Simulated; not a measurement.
Be3+, configuration 1s0.5 2s0.5 (fractional occupations, a model configuration).

Calculated with a radial shooting solver on a logarithmic mesh with Libxc functionals: scalar-relativistic Kohn-Sham, XLYP, spin-polarised, spherical densities, point nucleus; open shells are filled with parallel spins first.

Energy parts (Ry):
part                     energy
total                 -10.18826
kinetic                10.19259
electron-nucleus      -20.18864
Hartree                 1.19095
exchange-correlation   -1.38317

Orbitals (lengths in bohr, moments of r in powers of bohr; <r^-3> diverges for s and p1/2; r(90%) holds 90 % of the orbital's charge):
| orbital | occ. | eigenvalue (Ry) | <r^4> | <r^-3> | r(90%) |
|---|---|---|---|---|---|
| 1s up | 0.5 | -15.35273 | 0.08208 | - | 0.652 |
| 2s up | 0.5 | -3.34243 | 12.83 | - | 2.36 |

The highest occupied level is 2s up at -45.476 eV. Summed over all electrons, <r^2> = 1.487 bohr^2, which gives a Langevin (diamagnetic) susceptibility term of -1.18 x 10^-6 cm^3/mol. Spin moment in Bohr magnetons: 1. The density falls to 0.001 e/bohr^3 at r = 2.52 bohr.

The run behind this took 0.05 s of wall time on one thread (processor not recorded).
